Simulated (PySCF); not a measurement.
**Circular dichroism: `CC1=C[C@@H]1[Si@@H](C)BF`, C$_{5}$H$_{10}$BFSi**

Cartesian coordinates in Å; atom numbers follow the order of the lines, from 1:
```xyz
18

C     2.402    0.763   -0.124
C     1.545   -0.357   -0.516
C     1.143   -1.278   -1.332
C     0.388   -1.200   -0.017
Si   -1.377   -0.502    0.106
C    -1.519    0.292    1.843
B    -1.680    0.807   -1.344
F    -2.603    0.593   -2.259
H     1.795    1.660    0.002
H     3.167    0.951   -0.875
H     2.882    0.547    0.831
H     1.210   -1.808   -2.249
H     0.639   -1.962    0.724
H    -2.289   -1.667    0.112
H    -0.877    1.163    1.934
H    -1.229   -0.412    2.615
H    -2.535    0.610    2.056
H    -1.073    1.806   -1.519
```

Method: PySCF, TDDFT LC-wPBE/def2-SVPD circular dichroism and optical rotation, one conformer, gas phase. Geometry: GFN2-xTB.

The molecule is flexible and this is one conformer; a measurement averages over conformers.

Problem. What are the CIP labels of the stereocentres?

Solution. C4 S, Si5 R.

Problem. Which excitations and rotatory strengths does the calculation give?

Solution. Rotatory strengths R in 10⁻⁴⁰ esu² cm², velocity form and length form (origin at the centre of mass); f in length form.
```csv
state,E (eV),λ (nm),f,R (velocity),R (length),main
1,4.63,268,0.012,-7.7,-8.3,"HOMO−2→LUMO 0.39, HOMO→LUMO 0.28"
2,5.31,234,0.007,-43.1,-43.0,"HOMO→LUMO 0.61, HOMO−2→LUMO 0.17"
3,5.95,208,0.056,+81.6,+81.6,"HOMO→LUMO+1 0.37, HOMO→LUMO+2 0.22"
4,6.45,192,0.016,-11.2,-9.7,"HOMO−1→LUMO 0.28, HOMO−2→LUMO 0.17"
5,6.81,182,0.012,+6.0,+5.5,"HOMO−1→LUMO 0.29, HOMO−2→LUMO 0.16"
6,7.22,172,0.016,-26.5,-28.7,"HOMO→LUMO+2 0.53, HOMO→LUMO+3 0.13"
7,7.33,169,0.019,-30.5,-28.0,"HOMO→LUMO+3 0.36, HOMO→LUMO+5 0.17"
8,7.43,167,0.013,+2.5,+2.3,"HOMO−3→LUMO+3 0.20, HOMO−3→LUMO+1 0.17"
```

Among the states computed, the strongest CD band (largest |R|) is state 3. The largest dissymmetry factor in size, g = 4R/(D+G), with D and G the electric and magnetic dipole strengths, is -0.049 for state 2 (velocity form, f = 0.007), among bands with |R| over 0.5. The mirror image has the same energies and oscillator strengths and all R with the opposite sign.

The PySCF run behind this (18 atoms in its input) took 2 min (wall time) on one thread of Arm Neoverse V1, with a peak memory of 0.98 GiB. The host was shared with other jobs, which can slow a run.
